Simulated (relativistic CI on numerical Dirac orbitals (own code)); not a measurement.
**Es LXXXII: q coefficients and field-shift factors**

Calculated at this level of theory: Dirac-Coulomb-Breit CI, separate exchange-only KLI orbitals for each configuration, derivatives by finite differences, unscaled Slater integrals, QED left out (own radial code, finite nucleus).

CI space (outside the closed core [Ne]): 3s²3p⁶, 3s²3p⁵3d, 3s3p⁶3d, 3p⁶3d², 3p⁵3d³. Double excitations out of closed p, d and f shells are left out; levels of such configurations are missing from the list, as are those of other unlisted configurations, and high levels can miss mixing partners.

With x = (α/α₀)² − 1 an excitation energy changes as ω = ω₀ + qx; K = 2q/ω₀ is the relative enhancement. Terms are leading LS components, so labels can repeat. The field-shift factor is F = δν/δ⟨r²⟩ for the transition from the lowest level.

Lowest level 3s²3p⁶ ¹S0.

```csv
Level,ω₀ (cm⁻¹),q (cm⁻¹),F (GHz/fm²)
3s²3p⁵3d ³P°0,2836208,317800,204
3s²3p⁵3d ³P°1,2984166,327600,209
3s²3p⁵3d ³F°3,3000358,294600,206
3s²3p⁵3d ³D°2,3057270,311400,208
3s²3p⁵3d ³F°4,5338833,2.816e+06,477
3s²3p⁵3d ¹D°2,5410132,2.833e+06,477
3s²3p⁵3d ³D°3,5537218,2.835e+06,483
3s²3p⁵3d ¹P°1,5882476,2.868e+06,467
3s²3p⁵3d ³F°2,14890412,1.821e+07,-13200
3s²3p⁵3d ³D°1,15338089,1.833e+07,-13200
3s²3p⁵3d ³P°2,17340978,2.078e+07,-12900
3s²3p⁵3d ³F°3,17397831,2.078e+07,-12900
3s3p⁶3d ³D1,17874891,1.926e+07,-93900
3s3p⁶3d ³D2,17963091,1.928e+07,-94000
3s3p⁶3d ³D3,20294139,2.178e+07,-93700
3s3p⁶3d ¹D2,20465970,2.184e+07,-93900
3p⁶3d² ³F2,35949713,3.855e+07,-188000
3p⁶3d² ³P0,36255820,3.859e+07,-188000
3p⁶3d² ³F3,38324579,4.109e+07,-188000
3p⁶3d² ³P2,38452871,4.109e+07,-188000
3p⁶3d² ¹G4,38486761,4.108e+07,-188000
3p⁶3d² ³P1,38524698,4.112e+07,-188000
3p⁵3d³ ³D°2,38827584,3.885e+07,-187000
```

At this charge energies of transitions that change n are usually good to better than 1 %, and those within a shell (Δn = 0) to a few per cent.

Which transition from the lowest level has the largest |K|?

3s²3p⁵3d ³F°2 at 14890412 cm⁻¹, K = 2.45.
